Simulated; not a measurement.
Born–Oppenheimer molecular dynamics of BF3 + H2 (6 atoms, charge 0, multiplicity 1). It starts from a relaxed structure.

These are results of an electronic-structure code, RKS PBE0/def2-SVP, not measurements.

```
ensemble        : NVT, Langevin thermostat
time step       : 0.5 fs
steps asked     : 100
set temperature : 300 K
friction        : 0.005 /fs
seed            : 179697
```

Frames 0.5 fs apart, positions in Å, forces in eV/Å.

Velocities at 25.0 fs (Å/ps):

```
H -19.88 14.13 -3.67
H 5.34 6.80 1.45
F -0.81 0.46 -1.74
B -0.36 -1.74 1.50
F -2.58 -1.26 -1.17
F 1.92 2.57 0.60
```

```xyz
6
Properties=species:S:1:pos:R:3:forces:R:3 time_fs=25.0 energy_less_start_eV=0.133 T=81
H -0.107 -0.372 -1.867 -0.85 1.51 -0.41
H -0.501 0.327 -2.041 0.85 -1.52 0.42
F 1.410 -0.066 0.680 -1.61 0.56 0.26
B 0.097 0.099 0.914 0.21 -0.82 0.01
F -0.642 -0.970 1.197 0.62 0.47 -0.17
F -0.532 1.257 0.892 0.79 -0.20 -0.11
6
Properties=species:S:1:pos:R:3:forces:R:3 time_fs=25.5 energy_less_start_eV=0.110 T=112
H -0.119 -0.364 -1.868 -0.67 1.22 -0.34
H -0.497 0.329 -2.040 0.67 -1.24 0.35
F 1.410 -0.066 0.679 -1.61 0.54 0.27
B 0.096 0.098 0.915 0.19 -0.75 -0.01
F -0.643 -0.970 1.196 0.62 0.48 -0.17
F -0.530 1.259 0.892 0.80 -0.25 -0.10
6
Properties=species:S:1:pos:R:3:forces:R:3 time_fs=26.0 energy_less_start_eV=0.085 T=153
H -0.132 -0.351 -1.871 -0.39 0.74 -0.22
H -0.491 0.329 -2.038 0.40 -0.76 0.23
F 1.409 -0.066 0.679 -1.60 0.53 0.27
B 0.096 0.097 0.915 0.17 -0.68 -0.03
F -0.644 -0.971 1.196 0.62 0.47 -0.17
F -0.529 1.260 0.892 0.81 -0.31 -0.09
6
Properties=species:S:1:pos:R:3:forces:R:3 time_fs=26.5 energy_less_start_eV=0.071 T=171
H -0.147 -0.337 -1.874 -0.05 0.10 -0.06
H -0.484 0.329 -2.036 0.05 -0.11 0.07
F 1.408 -0.066 0.678 -1.59 0.51 0.27
B 0.096 0.095 0.916 0.15 -0.60 -0.04
F -0.645 -0.971 1.196 0.61 0.47 -0.16
F -0.528 1.261 0.892 0.82 -0.37 -0.08
6
Properties=species:S:1:pos:R:3:forces:R:3 time_fs=27.0 energy_less_start_eV=0.075 T=174
H -0.162 -0.323 -1.878 0.32 -0.65 0.12
H -0.476 0.330 -2.034 -0.31 0.64 -0.11
F 1.407 -0.066 0.677 -1.56 0.49 0.27
B 0.096 0.094 0.916 0.12 -0.51 -0.05
F -0.645 -0.972 1.196 0.60 0.46 -0.16
F -0.526 1.262 0.893 0.82 -0.42 -0.08
6
Properties=species:S:1:pos:R:3:forces:R:3 time_fs=27.5 energy_less_start_eV=0.094 T=138
H -0.175 -0.310 -1.882 0.63 -1.38 0.29
H -0.469 0.333 -2.033 -0.63 1.36 -0.28
F 1.406 -0.065 0.677 -1.51 0.46 0.27
B 0.096 0.092 0.917 0.09 -0.43 -0.05
F -0.646 -0.972 1.195 0.59 0.45 -0.16
F -0.524 1.263 0.893 0.83 -0.47 -0.07
6
Properties=species:S:1:pos:R:3:forces:R:3 time_fs=28.0 energy_less_start_eV=0.108 T=126
H -0.188 -0.301 -1.885 0.78 -1.81 0.38
H -0.464 0.339 -2.033 -0.78 1.79 -0.37
F 1.405 -0.065 0.677 -1.46 0.44 0.26
B 0.096 0.091 0.917 0.05 -0.34 -0.06
F -0.647 -0.973 1.195 0.58 0.43 -0.15
F -0.522 1.263 0.894 0.83 -0.51 -0.07
6
Properties=species:S:1:pos:R:3:forces:R:3 time_fs=28.5 energy_less_start_eV=0.100 T=137
H -0.197 -0.298 -1.888 0.71 -1.74 0.36
H -0.460 0.350 -2.034 -0.71 1.73 -0.35
F 1.403 -0.065 0.676 -1.39 0.41 0.25
B 0.096 0.089 0.917 0.01 -0.25 -0.06
F -0.647 -0.973 1.194 0.56 0.40 -0.14
F -0.519 1.264 0.894 0.82 -0.54 -0.06
6
Properties=species:S:1:pos:R:3:forces:R:3 time_fs=29.0 energy_less_start_eV=0.075 T=169
H -0.205 -0.299 -1.890 0.47 -1.23 0.24
H -0.458 0.367 -2.037 -0.47 1.22 -0.22
F 1.401 -0.064 0.676 -1.31 0.38 0.25
B 0.096 0.087 0.918 -0.02 -0.15 -0.07
F -0.647 -0.973 1.194 0.53 0.36 -0.13
F -0.517 1.264 0.894 0.81 -0.57 -0.05
6
Properties=species:S:1:pos:R:3:forces:R:3 time_fs=29.5 energy_less_start_eV=0.053 T=189
H -0.211 -0.304 -1.893 0.18 -0.49 0.07
H -0.458 0.386 -2.040 -0.18 0.48 -0.06
F 1.399 -0.064 0.675 -1.24 0.35 0.24
B 0.096 0.085 0.918 -0.05 -0.05 -0.08
F -0.648 -0.973 1.194 0.50 0.31 -0.12
F -0.514 1.264 0.895 0.79 -0.59 -0.05
6
Properties=species:S:1:pos:R:3:forces:R:3 time_fs=30.0 energy_less_start_eV=0.046 T=208
H -0.216 -0.310 -1.896 -0.09 0.27 -0.09
H -0.458 0.406 -2.043 0.09 -0.29 0.10
F 1.397 -0.063 0.675 -1.15 0.32 0.23
B 0.095 0.083 0.918 -0.08 0.05 -0.09
F -0.648 -0.973 1.194 0.46 0.27 -0.11
F -0.512 1.265 0.895 0.77 -0.62 -0.04
6
Properties=species:S:1:pos:R:3:forces:R:3 time_fs=30.5 energy_less_start_eV=0.057 T=197
H -0.221 -0.315 -1.899 -0.30 0.93 -0.22
H -0.458 0.426 -2.046 0.30 -0.94 0.23
F 1.395 -0.062 0.675 -1.06 0.28 0.21
B 0.095 0.082 0.919 -0.11 0.16 -0.10
F -0.648 -0.973 1.194 0.42 0.22 -0.09
F -0.509 1.265 0.895 0.76 -0.64 -0.03
```

Of the whole run (50 fs, mean temperature of the second half 179 K): The mean temperature of the second half is 40 % below the set value. A run of 0.05 ps of so small a system gives no equilibrium averages.

Run time: 3.1 min on 1 thread of Intel(R) Xeon(R) Platinum 8259CL CPU @ 2.50GHz (Skylake/Cascade Lake) (shared host), peak memory 0.13 GiB.
